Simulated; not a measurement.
Results of a calculation; reference values are marked as such.
Species: No55+. Configuration: [Kr] 4d10 4f1. Code: a radial shooting solver on a logarithmic mesh with Libxc functionals. Model: scalar-relativistic Kohn-Sham, PBE, spin-unpolarised, spherical densities, point nucleus.

Unscreened Slater integrals over Kohn-Sham orbitals (eV).

integral    value
F0(4f,4f)  97.180
F2(4f,4f)  52.544
F4(4f,4f)  34.580
F6(4f,4f)  25.400
F0(4f,4d)  91.594
F2(4f,4d)  45.452
F4(4f,4d)  29.459
G1(4f,4d)  44.743
G3(4f,4d)  31.490
G5(4f,4d)  23.330
F0(4f,4p)  91.633
F2(4f,4p)  46.033
G2(4f,4p)  35.375
G4(4f,4p)  26.298
F0(4f,4s)  95.446
G3(4f,4s)  33.932
F0(4d,4d)  88.571
F2(4d,4d)  44.981
F4(4d,4d)  30.650
F0(4d,4p)  88.494
F2(4d,4p)  45.126
G1(4d,4p)  56.137
G3(4d,4p)  35.963
F0(4d,4s)  91.568
G2(4d,4s)  45.388
F0(4p,4p)  88.690
F2(4p,4p)  45.949
F0(4p,4s)  91.693
G1(4p,4s)  60.505
F0(4s,4s)  95.209

Derived for the open shells (J is the average intra-shell exchange parameter used in DFT+U). 4f: F4/F2 = 0.658, F6/F2 = 0.483, J = (286 F2 + 195 F4 + 250 F6)/6435 = 4.370 eV.

Cost: the calculation behind this needed 0.13 s of wall time on one thread (processor not recorded).
